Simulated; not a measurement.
PBE exchange is replaced step by step with exact exchange (0 % is PBE, 25 % PBE0; no dispersion term), basis def2-SVP. System: cis-Mo(NH3)2(CO)4 (C4H6MoN2O4). Total charge 0; singlet. Geometry: PBE-D4/def2-SVP, each spin state at its own.

Geometry of the singlet:

```xyz
17

Mo   -0.115    0.395   -0.115
N     1.232   -1.324   -0.976
H     2.040   -0.874   -1.424
H     0.761   -1.864   -1.712
H     1.621   -2.006   -0.310
C    -1.242    1.800    0.657
O    -1.917    2.642    1.119
N    -0.538   -1.066    1.672
H    -1.529   -0.958    1.923
H    -0.003   -0.818    2.514
H    -0.394   -2.073    1.516
C     0.262    1.569   -1.638
O     0.487    2.273   -2.550
C    -1.754   -0.252   -1.127
O    -2.713   -0.533   -1.735
C     1.464    1.254    0.834
O     2.338    1.834    1.352
```

In the def2 sets Mo takes a core potential; there is no spin–orbit coupling. The name describes the singlet; other states may take another shape.

```csv
exact exchange (%),HOMO (eV),LUMO (eV),gap (eV),triplet − singlet (kJ/mol)
5,-4.51,-1.73,2.78,212.2
15,-4.91,-1.44,3.47,214.4
35,-5.74,-0.85,4.89,218.1
50,-6.38,-0.40,5.98,220.5
```

Task: Fit a straight line to the column «triplet − singlet (kJ/mol)» against the share of exact exchange and predict its value at 10 %.

Result: With x = exact exchange (%) and y = triplet − singlet (kJ/mol): mean x = 26.25, mean y = 216.3; Σ(x − x̄)(y − ȳ) = 224, Σ(x − x̄)² = 1219; slope b = 0.1838, intercept a = ȳ − b·x̄ = 211.5. The residuals of the fitted rows reach 0.2. At x = 10 the line gives 211.5 + (0.1838 × 10) = 213.3; the run gave 213.3, the same within rounding.

Timing: 10 timed runs behind this (inputs of 17 atoms) took 8 to 18 s of wall time each (median 10 s), on 2 threads of AMD EPYC 7R13. Launch command: `dft run in.yaml --threads 2 --pin off --events-out ev --progress --plain --max-ram 32768MiB --backend cpu`. The hosts were shared, and the program was a development build.
